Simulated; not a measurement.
Values are calculated unless marked as measured or tabulated.
Ionisation ladder of californium, from Cf XXIII to Cf XLIV. Each ion is in the ground configuration listed by NIST, and IE = E(next ion) - E(this ion). Code: a radial shooting solver on a logarithmic mesh with Libxc functionals. Model: scalar-relativistic Kohn-Sham, PBE, spin-polarised, spherical densities, finite nucleus; open shells are filled with parallel spins first (spin-orbit coupling, left out, can overturn this in heavy ions); Fermi nuclear charge, rms radius 5.84 fm (estimated from 0.836 A^(1/3) + 0.57 fm).

species              configuration  E (hartree)  IE, Delta-SCF (eV)  <r> HOMO (bohr)  IE, NIST (eV)    kind  error (eV)
Cf XXIII             [Xe] 4f14 5d8  -32746.5549              604.44            0.703            597  theory        +7.4
Cf XXIV              [Xe] 4f14 5d7  -32724.3421              635.58            0.697            630  theory        +5.6
Cf XXV               [Xe] 4f14 5d6  -32700.9849              666.91            0.691            662  theory        +4.9
Cf XXVI              [Xe] 4f14 5d5  -32676.4763              707.42            0.685            695  theory       +12.4
Cf XXVII             [Xe] 4f14 5d4  -32650.4790              740.16            0.679            744  theory        -3.8
Cf XXVIII            [Xe] 4f14 5d3  -32623.2785              773.15            0.674            778  theory        -4.8
Cf XXIX              [Xe] 4f14 5d2  -32594.8656              806.36            0.668            814  theory        -7.6
Cf XXX               [Xe] 4f14 5d1  -32565.2325              839.72            0.663            847  theory        -7.3
Cf XXXI                  [Xe] 4f14  -32534.3734              1031.6            0.610           1010  theory       +21.6
Cf XXXII    [Kr] 4d10 4f14 5s2 5p5  -32496.4639              1067.7            0.606           1050  theory       +17.7
Cf XXXIII   [Kr] 4d10 4f14 5s2 5p4  -32457.2276              1103.8            0.602           1090  theory       +13.8
Cf XXXIV    [Kr] 4d10 4f14 5s2 5p3  -32416.6651              1148.8            0.598           1120  theory       +28.8
Cf XXXV     [Kr] 4d10 4f14 5s2 5p2  -32374.4488              1185.8            0.595           1250  theory       -64.2
Cf XXXVI    [Kr] 4d10 4f14 5s2 5p1  -32330.8704              1222.9            0.591           1300  theory       -77.1
Cf XXXVII       [Kr] 4d10 4f14 5s2  -32285.9312              1428.9            0.541           1420  theory        +8.9
Cf XXXVIII      [Kr] 4d10 4f14 5s1  -32233.4214              1472.8            0.539           1470  theory        +2.8
Cf XXXIX            [Kr] 4d10 4f14  -32179.2954              1751.7            0.301           1620  theory      +131.7
Cf XL               [Kr] 4d10 4f13  -32114.9211              1823.2            0.298           1700  theory      +123.2
Cf XLI              [Kr] 4d10 4f12  -32047.9210              1895.6            0.296           1790  theory      +105.6
Cf XLII             [Kr] 4d10 4f11  -31978.2595              1968.9            0.293           1880  theory       +88.9
Cf XLIII            [Kr] 4d10 4f10  -31905.9021              2043.2            0.291           1960  theory       +83.2
Cf XLIV              [Kr] 4d10 4f9  -31830.8147              2118.4            0.288           2050  theory       +68.4

Reference values: NIST Atomic Spectra Database (exp. = measured, semi-emp. = semi-empirical, theory = theoretical value adopted there). The ionisation energy per charge of the ion left behind rises most, in proportion, at Cf XXXI ([Xe] 4f14), from 27.991 to 33.276 eV. Open shells are spherical and high-spin; term and fine-structure splittings are not resolved. Spin-orbit splitting is averaged out at the scalar-relativistic level.

Run times: 23 timed runs behind this needed 0.21 to 0.3 s of wall time each (median 0.26 s), on one thread (processor not recorded).
